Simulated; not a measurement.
A made-up structure of C$_{2}$H$_{4}$BCl, singlet:

Cl1  (-1.382, 1.262, -1.174)
C2  (0.083, 0.440, -0.639)
B3  (0.362, 0.458, 0.863)
C4  (-0.056, -0.841, 0.188)
H5  (0.846, 0.437, -1.407)
H6  (0.533, 1.099, 1.841)
H7  (0.305, 0.614, 2.001)
H8  (-1.045, -1.240, 0.403)
(Å)

It is relaxed with PBE-D4/def2-SVP and then PBE0-D4/def2-TZVP. Atoms count as bonded within 1.22 times the sum of their covalent radii (H–H: 0.88 Å). The end point is not checked to be a true minimum.

(1) Does its bonding change? (Judge from chemistry; the calculation decides.)

Results:

(1) By the calculation: Yes. Formed: C4–H7; broken: B3–H7, H6–H7.

Where it ends: The first stage lowers the energy by 5.81 eV in 31 steps. It ends as C₂H₄BCl ([Cl][CH]1[BH][CH2]1):
| atom | x (Å) | y (Å) | z (Å) |
| --- | --- | --- | --- |
| Cl1 | -1.0074 | 1.8274 | -0.9873 |
| C2 | 0.0282 | 0.4905 | -0.4879 |
| B3 | 0.7227 | 0.6398 | 0.8643 |
| C4 | -0.4070 | -0.3674 | 0.7029 |
| H5 | 0.4411 | -0.0377 | -1.3383 |
| H6 | 1.4462 | 1.2714 | 1.5539 |
| H7 | -1.3556 | -0.1646 | 1.1957 |
| H8 | -0.2228 | -1.4301 | 0.5717 |

Labels in which every atom is bracketed show which atoms are joined, not bond orders.

For scale, one of the runs: PBE0-D4/def2-TZVP relaxation, 154 basis functions, launched by `dft run in.yaml --threads 2 --pin off --events-out ev --progress --plain --max-ram 4352MiB`. Hardware: 2 CPU threads of an Arm Neoverse V2, shared host. Wall time about 39 s.
